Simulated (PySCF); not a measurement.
BFH, SMILES F[BH] (connectivity only; charge and spin as stated), charge +1, multiplicity 1. Heavy atoms are numbered as in [BH:1][F:2]. Hydrogens are named by the atom that carries them.

Geometry optimised at ωB97X-D3(BJ)/def2-TZVPD. The multiplicity is an assumed one; other spin states were not compared. The isomer is the one that the SMILES or the coordinates give; other isomers of the formula were not compared.

Calculation: PBE/def2-TZVPD run with PySCF.

ESP charges are fitted to the potential on shells at 1.4 to 2.0 van der Waals radii. Atomic charges (e), one atom of each kind:

```csv
atom,ESP fit,IAO,meta-Löwdin
B1 (BH),0.77,0.87,[?]
F2,0.09,-0.04,[?]
H on B1,0.14,0.17,[?]
```

Task: Fill in the missing entries. (Estimate from the structure and the level; the computed values follow.)

Result: 
- B1 (BH), meta-Löwdin: 0.81
- F2, meta-Löwdin: 0.01
- H on B1, meta-Löwdin: 0.18
